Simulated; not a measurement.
CHBClSi−: where a starting geometry ends

The starting geometry of this gas-phase singlet was optimised with GFN2-xTB.

```
atom    x (Å)    y (Å)    z (Å)
   C  -0.1496   0.4269   0.3444
   B  -0.8259  -0.4162  -0.4672
  Cl   2.9691  -0.9401   1.3127
  Si   1.1223   1.0876   1.3768
   H  -1.3861  -1.1821  -1.1409
```

Problem. Where would you expect an optimisation with r2SCAN-D4/def2-SVPD to take it?

Solution. It rearranges to `B=C=[Si-]Cl`. Contacts that close: Cl3–Si4 (2.74 → 2.29 Å).

The energy falls by 0.44 eV over 12 steps:

| step | E − E(last) (eV) |
| --- | --- |
| 1 | 0.444 |
| 2 | 0.286 |
| 3 | 0.140 |
| 5 | 0.072 |
| 6 | 0.036 |
| 7 | 0.035 |
| 8 | 0.007 |
| 10 | 0.000 |
| 11 | 0.000 |
| 12 | 0.000 |

Final geometry (Å):

```xyz
5

C     0.1565   -0.0773    0.2508
B    -0.8914   -0.4749   -0.5191
Cl    3.0535   -0.4763    1.5913
Si    1.2090    0.8467    1.3001
H    -1.7977   -0.8422   -1.1973
```

The end wasn't checked by frequencies. Run with an electronic-structure code, 71 s on 1 thread of Intel(R) Xeon(R) Processor @ 2.50GHz (Skylake/Cascade Lake), with other jobs on the host.
